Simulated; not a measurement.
Reading a saddle point

A first-order saddle point of GeSiH4F2, closed shell, PBE0-D4/def2-TZVP, with one imaginary mode of 428i cm⁻¹:

| atom | x (Å) | y (Å) | z (Å) |
| --- | --- | --- | --- |
| Si1 | -0.7742 | -0.8255 | 0.1840 |
| Ge2 | 0.7669 | 0.9868 | 0.3795 |
| H3 | 0.2972 | 0.0250 | -1.0309 |
| F4 | 0.4840 | 2.5289 | -0.3580 |
| F5 | 2.4744 | 0.7843 | 0.1667 |
| H6 | -1.3436 | -1.0565 | 1.5461 |
| H7 | -1.8871 | -0.4016 | -0.6948 |
| H8 | -0.0175 | -2.0414 | -0.1924 |

Program: an electronic-structure code. Basis: def2-TZVPP and def2-QZVPP. Cores are frozen in the correlated methods. Filled d shells of the heavier atoms are correlated. The def2 sets are not built for correlating such inner shells, so the correlated values are less sure here. Extrapolation: Hartree–Fock as exp(−7.88 √X), correlation as X^−2.97.

(1) Which contacts change along the imaginary mode, and what lies on either side? (A judgement: the text doesn't fix the answer.)

(2) Which side is lower, and how far does the saddle lie above each? (To be estimated.)

T1 diagnostic: at most 0.015.

Answers

(1) The calculation gives: The step is GeSiH₄F₂ ([F][GeH]([F])[SiH3]) → GeF₂ + SiH₄, with the molecules in contact on both sides. Shortening one way: Si1–H3; lengthening the same way: Si1–Ge2, Ge2–H3.
| pair | one side (Å) | saddle (Å) | other side (Å) |
| --- | --- | --- | --- |
| Si1–H3 | 3.46 | 1.83 | 1.51 |
| Si1–Ge2 | 2.39 | 2.39 | 3.47 |
| Ge2–H3 | 1.54 | 1.77 | 2.34 |

(2) Computed: The side with Si1–Ge2, Ge2–H3 short is lower by 33.0 kJ/mol; the saddle lies 201.1 kJ/mol above it and 168.1 kJ/mol above the other (CCSD(T) at an estimated basis limit (MP2 extrapolated from triple and quadruple zeta, plus CCSD(T) − MP2 in triple zeta); electronic energies).

Losses and insertions of silylenes and their heavier kin drive the gas-phase chemistry of silicon and germanium vapour deposition.

Labels in which every atom is bracketed show which atoms are joined, not bond orders.

For scale, one of the runs: CCSD(T)/def2-TZVPP, 208 basis functions, launched by `dft run in.yaml --threads 4 --pin off --events-out ev --progress --plain --max-ram 9574MiB`. The run took 110 s on 4 CPU threads of an Arm Neoverse V1 (shared host), with 2.9 GiB of host memory at its peak.
